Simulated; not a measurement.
Problem. These are the eigenvalues of the occupied orbitals of an atom or ion with whole-number occupations (Ry). All-electron calculation, Dirac Kohn-Sham, PBEsol, spin-unpolarised, spherical densities, point nucleus. Program: a radial shooting solver on a logarithmic mesh with Libxc functionals.

1s1/2: -9955.999
2s1/2: -1908.106
2p1/2: -1842.840
2p3/2: -1455.464
3s1/2: -493.7239
3p1/2: -464.2237
3p3/2: -373.4788
3d3/2: -328.2876
3d5/2: -310.6109
4s1/2: -132.8100
4p1/2: -119.3128
4p3/2: -94.89692
4d3/2: -73.89778
4d5/2: -69.52312
4f5/2: -41.85181
4f7/2: -40.65254
5s1/2: -32.92284
5p1/2: -27.43979
5p3/2: -21.20392
5d3/2: -13.24826
5d5/2: -12.31696
6s1/2: -7.32919
6p1/2: -5.64564
6p3/2: -4.54955
5f5/2: -3.64785
5f7/2: -3.51168

Which element is it, and in what charge state? The configuration may be excited. Open shells, if any, are shared by 2j + 1.

Solution. Z = 98, californium, charge +4: Cf4+ in [Rn] 5f8. The list shows which subshells hold electrons but not how many an open one holds; the 1s level, -4978 hartree, gives Z - s = 99.8 by -(Z - s)^2/2, which with screening and relativity narrows Z to a few neighbours, and the depths of the outer levels then fix element, charge and occupations together.

Time and hardware: the calculation behind this needed 0.23 s on one thread (processor not recorded).
